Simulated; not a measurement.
Someone proposes this structure and relaxes it. C2H8F2Si2 (intended: SMILES FC[SiH]([SiH3])CF), force-field geometry of the drawing.

```xyz
14

F     -0.7073     2.5993    -0.1571
C     -1.0840     1.3997     0.4152
Si    -0.2786    -0.0110    -0.5052
Si     1.9421     0.1747    -0.3607
C     -0.8171    -1.6350     0.2421
F     -0.4456    -1.6790     1.5721
H     -0.7635     1.3794     1.4771
H     -2.1869     1.2942     0.3597
H     -0.6821     0.0331    -1.9182
H      2.5724    -0.9386    -1.0853
H      2.3638     1.4531    -0.9519
H      2.3404     0.1305     1.0539
H     -1.9195    -1.7296     0.1630
H     -0.3342    -2.4707    -0.3046
```
Charge 0, spin multiplicity 1.

Question: What does the optimisation end at, by PBE0/def2-TZVP, restricted?

Answer: After 13 energy evaluations the energy has fallen by 4.00 kcal/mol and the intended bonds are there. The end point (C1): minimum.

Final geometry:
```xyz
14

F     -0.6313     2.6305     0.0651
C     -1.1432     1.3931     0.4437
Si    -0.2810    -0.0051    -0.5145
Si     2.0490     0.2150    -0.3898
C     -0.8628    -1.6587     0.2268
F     -0.4367    -1.7708     1.5485
H     -0.9899     1.2738     1.5213
H     -2.2223     1.4014     0.2563
H     -0.7342     0.0069    -1.9354
H      2.6893    -1.0037    -0.9566
H      2.4986     1.3965    -1.1710
H      2.4817     0.3713     1.0237
H     -1.9554    -1.7417     0.2171
H     -0.4619    -2.5084    -0.3352
```

Another start of this set ends 0.64 kcal/mol lower at this level (same bonds; that end against this one: another conformation, F–C–Si–Si torsions 54/179° against 50/57°; C1). Bonds are judged by distance (1.2 times the sum of covalent radii, 1.32 for bridging hydrogen, 1.5 where pieces are held stiffly; atoms across a flat four-ring of two O, N, S or halogen bridges, and doubly bridged s-block atoms, are not joined).
